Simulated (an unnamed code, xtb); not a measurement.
**CH2ClFSi+: where a starting geometry ends**

The starting geometry of this gas-phase doublet has its atoms placed at random.

```yaml
atoms:
  - { symbol: C, position_ang: [-0.2595, 1.1943, -1.0454] }
  - { symbol: Cl, position_ang: [-0.0173, -0.5063, -0.2672] }
  - { symbol: F, position_ang: [0.9483, 1.4423, 1.3738] }
  - { symbol: Si, position_ang: [-1.5892, 1.0268, 0.6949] }
  - { symbol: H, position_ang: [0.1838, 1.2562, 1.6919] }
  - { symbol: H, position_ang: [0.9627, -1.1237, -1.5426] }
```

**Question.** Guess where an optimisation with r2SCAN-D4/def2-SVP ends from this start.

**Answer.** It falls apart into CHClSi + FH (formulas without charges). Distances that change by over a tenth: C1–Cl2 (1.89 → 1.67 Å), F3–H5 (0.85 → 0.94 Å). Contacts that open: Cl2–Si4 (2.40 → 3.40 Å). Contacts that close: C1–Si4 (2.20 → 1.73 Å), Cl2–H6 (1.72 → 1.34 Å).

The energy falls by 4.52 eV over 20 steps:

| step | E − E(last) (eV) |
| --- | --- |
| 1 | 4.517 |
| 3 | 2.188 |
| 5 | 1.231 |
| 7 | 0.287 |
| 9 | 0.080 |
| 12 | 0.005 |
| 14 | 0.002 |
| 16 | 0.001 |
| 18 | 0.000 |
| 20 | 0.000 |

Final geometry (Å):

```xyz
6

C    -0.4667    0.2331   -0.5139
Cl    0.0028   -1.2224   -1.1955
F     0.4593    1.4970    1.8891
Si   -1.1392    1.6110    0.2915
H     0.4804    2.1140    2.5953
H     0.8923   -0.9431   -2.1612
```

From the same start GFN2-xTB reaches the same bonding as this run.

From so rough a start the end depends on the optimiser's path, so another program may land elsewhere. The end wasn't checked by frequencies. Open shells are spin-unrestricted. Run with the unnamed code, 94 s on 1 thread of Intel(R) Xeon(R) 6975P-C (Granite Rapids) (shared host).
